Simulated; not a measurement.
Ideal-gas functions of CH₄AlBO, SMILES `[CH3][Al]1[BH][O]1` at 800 K and 1 bar, from a frequency run at PBE0-D4/def2-TZVP.

Molar mass 69.84 g/mol, point group Cs (symmetry number 1), electronic degeneracy 1, moments of inertia 20.298, 135.717, 152.878 u Å². Harmonic wavenumbers (cm⁻¹, unscaled): 58, 140, 153, 490, 555, 621, 676, 702, 749, 960, 1210, 1334, 1432, 1440, 2621, 3042, 3122, 3146.

Use S(trans) = R[1.5 ln M + 2.5 ln T − 1.1517]; rotational temperatures θ = 24.2544 K / I; S(rot) = R[ln(√π/σ · √(T³/θAθBθC)) + 1.5]; for each mode x = 1.438777 ν̃/T, S = R[x/(eˣ − 1) − ln(1 − e⁻ˣ)] and H = RT x/(eˣ − 1); 1 cm⁻¹ = 0.0119627 kJ/mol; R = 8.31446 J/(mol·K).

Question: By hand: the entropy, in J/(mol·K).

Answer: Translation 182.3. Rotation: θ = 1.1949, 0.1787, 0.1587 K, giving 114.7. Vibration, mode by mode: 27.11, 19.80, 19.07, 9.63, 8.67, 7.81, 7.18, 6.91, 6.44, 4.74, 3.32, 2.78, 2.42, 2.40, 0.43, 0.23, 0.20, 0.19, in all 129.3. Electronic 0.0. Sum 426.3 J/(mol·K).

Question: By hand: H − E and G − E in kJ/mol, counted from the electronic energy.

Answer: Zero-point energy ½ × 22451 × 0.0119627 = 134.3; thermal vibration 48.9; translation, rotation and pV give 4 RT = 26.6. H − E = 209.8 kJ/mol, and G − E = 209.8 − 800 × 426.3/1000 = -131.2 kJ/mol.

Vibration gives 30 % of the entropy, 46.9 J/(mol·K) of it from the modes under 150 cm⁻¹: soft modes count most, and the harmonic formula is weakest for them.

Wall times of runs on this molecule (8 atoms): PBE0-D4/def2-TZVP relaxation, 26 s; PBE0-D4/def2-TZVP vibrational analysis, 93 s. They ran on 2 threads of Arm Neoverse V1. The hosts were shared with other jobs. The program was a development build.
